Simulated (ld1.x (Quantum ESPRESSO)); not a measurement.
## protactinium (Pa), RRKJ: configuration errors across variants

ld1.x (Quantum ESPRESSO) 7.5 input, shortened:

```
&input
   title='Pa', zed=91., rel=1, dft='PZ', iswitch=3,
   config='[Rn] 5f1 6d2 7s2 7p0'
 /
 &inputp
   pseudotype=2, tm=.false., lloc=1,
   nlcc=.false.
 /
4
6S  1  0   2.00   0.00  2.70  2.70  0.0
6D  3  2   2.00   0.00  2.95  2.95  0.0
5F  4  3   1.00   0.00  1.20  1.20  0.0
6P  2  1   6.00   0.00  1.65  1.65  0.0
 &test
   configts(1)='5f1 6s2 6p6 6d2 7s2 7p0'
 /
```

Occupied shells without a wave of their own: 7s. They enter only through the test configuration that unscreens the potential.

All-electron excitation energies from the reference (eV): (1) 5f2 6s2 6p6 6d1 7s2 7p0 -1.039; (2) 5f2 6s2 6p6 6d1 7s1 7p0 5.767; (3) 5f2 6s2 6p6 6d1 7s0 7p0 17.884; (4) 5f3 6s2 6p6 6d0 7s2 7p0 -0.237; (5) 5f2 6s1 6p6 6d1 7s2 7p0 49.792; (6) 5f3 6s2 6p6 6d1 7s0 7p0 7.914; (7) 5f1 6s2 6p6 6d2 7s2 7p0 spin -0.639; (8) 5f2 6s2 6p6 6d1 7s2 7p0 spin -1.720.

Spin tests fill each open shell by Hund’s rule, majority spin first.

For the base: The 7s level has no wave, so the channel is fitted at the deeper level alone: the likely source of the large errors.

Tests that are not counted but printed errors over 1 eV. “base”: 5f2 6s2 6p6 6d1 7s0 7p1 (solver errors, printed error -4.6 eV). “wave 5f (bound): rc 1.20 bohr becomes 5f (bound): rc 1.74 bohr”: 5f2 6s2 6p6 6d1 7s0 7p1 (solver errors, printed error -4.6 eV). “wave 6p (bound): rc 1.65 bohr becomes 6p (bound): rc 2.04 bohr”: 5f2 6s2 6p6 6d1 7s0 7p1 (solver errors, printed error -4.6 eV). “wave 6s (bound): rc 2.70 bohr becomes 6s (bound): rc 3.96 bohr”: 5f2 6s2 6p6 6d1 7s0 7p1 (solver errors, printed error -5.3 eV).

3 further variants failed, have other tests or another functional or relativity, and are left out.

The file “base” misses its own reference levels by 1.0 eV. The file “wave 5f (bound): rc 1.20 bohr becomes 5f (bound): rc 1.74 bohr” misses its own reference levels by 1.0 eV. The file “wave 6p (bound): rc 1.65 bohr becomes 6p (bound): rc 2.04 bohr” misses its own reference levels by 1.0 eV. The file “wave 6s (bound): rc 2.70 bohr becomes 6s (bound): rc 3.96 bohr” misses its own reference levels by 1.3 eV.

Errors AE − PS in meV (a dash: test not solved or not reliable):

| change | (1) | (2) | (3) | (4) | (5) | (6) | (7) | (8) | bound ghosts |
| --- | --- | --- | --- | --- | --- | --- | --- | --- | --- |
| base | -6.6 | -1026 | -2628 | +32 | -28 | -1311 | +218 | +576 | none |
| wave 5f (bound): rc 1.20 bohr becomes 5f (bound): rc 1.74 bohr | +38 | -987 | -2600 | +163 | -21 | -1203 | +216 | +614 | none |
| wave 6p (bound): rc 1.65 bohr becomes 6p (bound): rc 2.04 bohr | -8.8 | -1017 | -2597 | +26 | -28 | -1307 | +217 | +571 | none |
| wave 6s (bound): rc 2.70 bohr becomes 6s (bound): rc 3.96 bohr | +31 | -1249 | -3314 | +154 | -23 | -1506 | +213 | +607 | none |

Q: Give the same row for: wave 6d (bound): rc 2.95 bohr becomes 6d (bound): rc 3.04 bohr.

A: -5.0, -1025, -2628, +36, -28, -1308, +218, +578; bound ghosts: none. Not counted: 5f2 6s2 6p6 6d1 7s0 7p1 (solver errors, printed error -4.6 eV).

Cost: 5 timed runs behind this took 3.6 to 3.8 s of wall time each (median 3.7 s), on one thread (processor not recorded).
